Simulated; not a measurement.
No3+, configuration [Rn] 5f13.

Calculated with a radial shooting solver on a logarithmic mesh with Libxc functionals: Dirac Kohn-Sham, Slater X-alpha with alpha = 0.826, spin-unpolarised, spherical densities, point nucleus; open shells fill j = l - 1/2 first.

Energy parts (hartree):
| part | energy |
|---|---|
| total | -36914.0691 |
| kinetic | 48664.9963 |
| electron-nucleus | -98361.1268 |
| Hartree | 13471.1088 |
| exchange | -689.0474 |

Orbitals (lengths in bohr, moments of r in powers of bohr):
| orbital | occ. | eigenvalue (hartree) | <r> | <r^4> | small-component weight |
|---|---|---|---|---|---|
| 1s1/2 | 2 | -5520.982 | 0.01157 | 1.094e-07 | 1.64e-01 |
| 2s1/2 | 2 | -1076.531 | 0.04766 | 0.00001399 | 3.95e-02 |
| 2p1/2 | 2 | -1041.443 | 0.03796 | 7.722e-06 | 3.97e-02 |
| 2p3/2 | 4 | -801.6795 | 0.04968 | 0.00001789 | 3.19e-02 |
| 3s1/2 | 2 | -281.5340 | 0.1249 | 0.0004974 | 1.38e-02 |
| 3p1/2 | 2 | -265.6063 | 0.1166 | 0.0004134 | 1.37e-02 |
| 3p3/2 | 4 | -208.7972 | 0.1375 | 0.0007594 | 1.14e-02 |
| 3d3/2 | 4 | -184.7705 | 0.1178 | 0.0004665 | 1.13e-02 |
| 3d5/2 | 6 | -174.0356 | 0.1237 | 0.0005501 | 1.08e-02 |
| 4s1/2 | 2 | -76.78849 | 0.2690 | 0.009592 | 5.21e-03 |
| 4p1/2 | 2 | -69.39817 | 0.2657 | 0.009509 | 5.10e-03 |
| 4p3/2 | 4 | -53.79372 | 0.3052 | 0.01624 | 4.21e-03 |
| 4d3/2 | 4 | -42.43240 | 0.2981 | 0.01599 | 3.99e-03 |
| 4d5/2 | 6 | -39.69503 | 0.3092 | 0.01837 | 3.79e-03 |
| 4f5/2 | 6 | -24.69142 | 0.2906 | 0.01653 | 3.45e-03 |
| 4f7/2 | 8 | -23.91828 | 0.2959 | 0.01764 | 3.37e-03 |
| 5s1/2 | 2 | -18.72187 | 0.5431 | 0.1522 | 1.85e-03 |
| 5p1/2 | 2 | -15.63259 | 0.5582 | 0.1741 | 1.74e-03 |
| 5p3/2 | 4 | -11.49243 | 0.6408 | 0.3025 | 1.39e-03 |
| 5d3/2 | 4 | -7.04617 | 0.6957 | 0.4523 | 1.16e-03 |
| 5d5/2 | 6 | -6.43699 | 0.7234 | 0.5304 | 1.09e-03 |
| 6s1/2 | 2 | -3.54744 | 1.185 | 3.522 | 4.58e-04 |
| 6p1/2 | 2 | -2.60129 | 1.306 | 5.407 | 3.73e-04 |
| 6p3/2 | 4 | -1.92794 | 1.558 | 10.97 | 2.59e-04 |
| 5f5/2 | 6 | -1.49782 | 0.9743 | 2.560 | 6.29e-04 |
| 5f7/2 | 7 | -1.40330 | 1.004 | 2.942 | 5.97e-04 |

The highest occupied level is 5f7/2 at -38.186 eV. For comparison, the ionisation energy in NIST's Atomic Spectra Database is 41.5 eV (semi-empirical). In exact Kohn-Sham theory the highest level is minus the ionisation energy, but local and semilocal functionals leave it too shallow, through self-interaction and a potential that decays too fast; potentials with the right tail come closer. Summed over all electrons, <r^2> = 45.76 bohr^2, which gives a Langevin (diamagnetic) susceptibility term of -36.2 x 10^-6 cm^3/mol. The density falls to 0.001 e/bohr^3 at r = 3.20 bohr.

Beside tabulated values, note that spin-unpolarised runs miss the spin-polarisation part of the exchange energy of open shells.

Time and hardware: the run behind this took 0.25 s of wall time on one thread (processor not recorded).
